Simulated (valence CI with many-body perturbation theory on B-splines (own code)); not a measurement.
# Rf80+ in brief

Method: relativistic CI+MBPT: six valence electrons over a frozen Dirac-Fock core [Ar], a basis of 7 s, 7 p, 8 d, 6 f, 4 g, 1 h functions for each j, with the one-electron correlation potential Σ1, the two-electron term Σ2, the three-electron term Σ3, Breit, model QED; selected CI, second order for the rest, scaled by the run's own slope (own B-spline code, finite nucleus).

The last digits are not significant, and no measured levels were compared; by estimate large intervals hold to a few tenths of a per cent, small ones and those within an open d or f shell to about a per cent. Among the levels kept, up to 400 cm⁻¹ of a level comes from second order outside the variational space, and about a tenth of that is noise between levels of different J, which matters for small intervals. Only levels of the ground parity were solved; by the run's estimate the other parity begins above the list, which can be wrong where configurations are misplaced.

Levels are named by their leading jj configuration (3d3/2^4 stands for four electrons in 3d with j = 3/2), which in mixed levels can hold well under half, so a name can repeat and another be missing.

Rates and lifetimes use the calculated energies. Strong lines usually hold to 10 to 20 %, long lifetimes can be off by a factor of two.

(1) What is the ground level?

(2) Name the longest-lived excited levels whose lifetime is computed, and their main decay.

(3) How well does LS coupling describe the low levels?

(4) What is the ionisation energy?

Answers

(1) (3d3/2^4 3d5/2^2) J=4, composition 43 % 3d6 3F + 22 % 3d6 5D + 17 % 3d6 1G, g = 1.189.

(2) (3d3/2^4 3d5/2^2) J=2 at 14.10 eV lives 10.3 s, mostly by E2 to (3d3/2^4 3d5/2^2) J=4; (3d3/2^4 3d5/2^2) J=0 at 47.42 eV lives 35.5 ms, mostly by E2 to (3d3/2^4 3d5/2^2) J=2; (3d3/2^3 3d5/2^3) J=6 at 347.81 eV lives 33.7 μs, mostly by E2 to (3d3/2^4 3d5/2^2) J=4.

(3) Among the lowest 15 levels the leading LS term, summed over configurations, holds 50 % on average. For single configurations the figures are 50 % in LS and 100 % in jj coupling. Terms mix most in the J = 2 level at 392.13 eV, where the leading one holds 33 %.

(4) 10982 eV; NIST lists 10980 ± 150 eV (theoretical).

Timing: the calculation behind this took 2.7 min of wall time on one thread of Intel Xeon at 2.3 GHz. The host was shared with other jobs, which can slow a run.
